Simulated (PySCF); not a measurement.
## Working with the constants of NoH

PW91 constants of NoH, doublet, about 14.0 electrons in the 5f shell (Mulliken) (basis No cc-pVDZ-X2C, H cc-pVDZ-DK; spin-free X2C with a Gaussian nucleus; PySCF 2.14; masses 259.1010 and 1.0078 u):

- ωe: 1136.3 cm⁻¹
- ωexe: 24.7 cm⁻¹
- Be: 3.8795 cm⁻¹
- αe: 0.119 cm⁻¹
- De to No (5f14 7s2) + H: 1.15 eV

What force constant and bond length do these constants imply?

Reduced mass μred = 1.0039 u; k = 5.8918×10⁻⁷·μred·ωe² (u, cm⁻¹, mdyn/Å) = 0.764 mdyn/Å; Re = √(16.8576/(μred·Be)) (u, cm⁻¹, Å) = 2.080 Å.

Estimate the centrifugal constant D from the Kratzer relation and find the Dunham coefficient a1.

D = 4Be³/ωe² = 0.000181 cm⁻¹; a1 = −1 − αeωe/(6Be²) = -2.50.

Spin–orbit coupling is left out. The state is the lowest single determinant that the PBE0 search found; with open d or f shells the true ground state can be another one.
